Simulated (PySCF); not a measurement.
One of the candidates below gave these computed data.

All candidates are C3H11NSi2.

- Rotational structure: rotational constants A, B, C: 4.076, 1.690, 1.344 GHz [GFN2-xTB]
- Polarisability: 90.9 au [CAM-B3LYP/def2-SVPD]
- Triplet: lowest triplet excitation (Tamm–Dancoff): 6.01 eV [TDA CAM-B3LYP/def2-SVPD]
- 1H NMR: chemical shifts (computed TMS as zero) by class: 5.14 (1 H), 4.97 (1 H), 4.97 (1 H), 1.22 (1 H), 1.18 (1 H), 1.07 (1 H), 0.71 (1 H), 0.17 (3 H), -0.37 (1 H) ppm [GIAO PBE0/pcSseg-1]
- NMR, other nuclei: isotropic shieldings of nuclei other than C and H, by class: 249 (1 N), 349 (1 Si), 374 (1 Si) ppm [GIAO PBE0/pcSseg-1]
- UV, strongest line: among the 8 lowest singlet transitions: S8 at 8.04 eV (154 nm, f = 0.058) [TDDFT CAM-B3LYP/def2-SVPD]
- UV, first state: lowest singlet excitation: 6.29 eV (197 nm, f = 0.008) [TDDFT CAM-B3LYP/def2-SVPD]
- Dipole: 0.59 D [CAM-B3LYP/def2-SVPD]
- 13C NMR: chemical shifts (computed TMS as zero) by class: 11.3 (1 C), 8.0 (1 C), 0.1 (1 C) ppm [GIAO PBE0/pcSseg-1]

Electronic properties: PySCF, gas phase, density fitting. Levels stand in brackets. The structure is a single GFN2-xTB conformer in the gas phase; no vibrational or solvent corrections. Each NMR value is the plain mean over a class of atoms that symmetry, rotation or inversion makes alike.

**Question.** Which candidate is it?
A. `CN1[SiH2]CC[SiH2]1`
B. `NC[SiH]1C[SiH2]C1`
C. `[SiH3]C[Si@@H]1CCN1`
D. `C[Si@@H]1CC[SiH2]N1`
E. `CNC1[SiH2]C[SiH2]1`

**Answer.** D. It is `C[Si@@H]1CC[SiH2]N1`. Numbering: `[CH3:1][Si@@H:2]1[CH2:3][CH2:4][SiH2:5][NH:6]1`. Its formula, C3H11NSi2, gives 1 degree of unsaturation: 1 ring and 0 π bonds in the structure found. 3 carbons fall into 3 classes; from least to most shielded: ring sp3 carbon bound to silicon [C3] (11.3 ppm), ring sp3 carbon bound to silicon [C4] (8.0 ppm), Si-methyl carbon [C1] (0.1 ppm). Hydrogen classes from least to most shielded: 1 H on an SiH silicon, Si2 (5.14 ppm), 1 H on an SiH2 silicon, Si5 (4.97 ppm), 1 H on an SiH2 silicon, Si5 (4.97 ppm), 1 H on an sp3 carbon bound to silicon, C4 (1.22 ppm), 1 H on an sp3 carbon bound to silicon, C3 (1.18 ppm), 1 H on an sp3 carbon bound to silicon, C4 (1.07 ppm), 1 H on an sp3 carbon bound to silicon, C3 (0.71 ppm), 3 H on an Si-methyl carbon, C1 (0.17 ppm), 1 H on a nitrogen bridging silicon atoms, N6 (-0.37 ppm). The other shieldings belong to: 249 ppm, nitrogen bridging silicon atoms [N6]; 349 ppm, SiH silicon [Si2]; 374 ppm, SiH2 silicon [Si5]. The optimised geometry has point group C1 and is an asymmetric top.

The others, at the same levels:
- `CN1[SiH2]CC[SiH2]1` fails: it has 2 carbon classes against 3; its computed 13C shifts are 32.6 (1 C), 8.6 (2 C) ppm, 1H shifts are 4.86 (4 H), 2.92 (3 H), 1.18 (4 H) ppm and rotational constant A is 2.901 GHz (against 4.076 GHz).
- `NC[SiH]1C[SiH2]C1` fails: it has 2 carbon classes against 3; its computed 13C shifts are 34.3 (1 C), -4.2 (2 C) ppm, 1H shifts are 5.18 (1 H), 4.89 (1 H), 4.83 (1 H), 2.69 (2 H), 0.73 (2 H), 0.67 (2 H), 0.63 (2 H) ppm and rotational constant A is 3.570 GHz (against 4.076 GHz).
- `CNC1[SiH2]C[SiH2]1` fails: its computed 13C shifts are 48.1 (1 C), 43.4 (1 C), -12.1 (1 C) ppm, 1H shifts are 4.94 (2 H), 4.74 (2 H), 2.89 (1 H), 2.41 (3 H), 0.49 (1 H), 0.43 (1 H), -0.08 (1 H) ppm and rotational constant A is 3.444 GHz (against 4.076 GHz).
- `[SiH3]C[Si@@H]1CCN1` fails: its computed 13C shifts are 48.0 (1 C), 14.1 (1 C), -2.3 (1 C) ppm, 1H shifts are 6.10 (1 H), 4.10 (3 H), 3.96 (1 H), 3.89 (1 H), 1.78 (1 H), 1.43 (1 H), 0.17 (1 H), 0.12 (1 H), -0.36 (1 H) ppm and smallest rotational constant is 1.261 GHz (against 1.344 GHz).

Each candidate is one conformer, not necessarily the lowest. Dipoles, sizes and rotational constants follow the conformer. The torsions of the flexible species, by atom-mapped SMILES:
- `[NH2:1][CH2:2][SiH:3]1[CH2:4][SiH2:5][CH2:6]1`: N1–C2–Si3–C4 -44°, H–N1–C2–Si3 180°, H–N1–C2–Si3 -62°
- `[CH3:1][NH:2][CH:3]1[SiH2:4][CH2:5][SiH2:6]1`: C1–N2–C3–Si4 180°
- `[SiH3:1][CH2:2][Si@@H:3]1[CH2:4][CH2:5][NH:6]1`: Si1–C2–Si3–C4 39°

The conformers of `C[Si@@H]1CC[SiH2]N1` and `CN1[SiH2]CC[SiH2]1` aren't listed.

Wall times with 17 atoms in the input: TDDFT B3LYP/def2-SVPD, 25 s; PBE0/pcSseg-1 NMR shielding (5 runs), 20 to 67 s each; TDDFT PBE0/def2-SVPD (2 runs), 27 to 66 s each; TDDFT CAM-B3LYP/def2-SVPD, 51 s. They ran on one thread of various AMD EPYC, Arm Neoverse and Intel Xeon processors (where recorded). This isn't a like-for-like benchmark. Some hosts were shared with other jobs, which can slow a run.
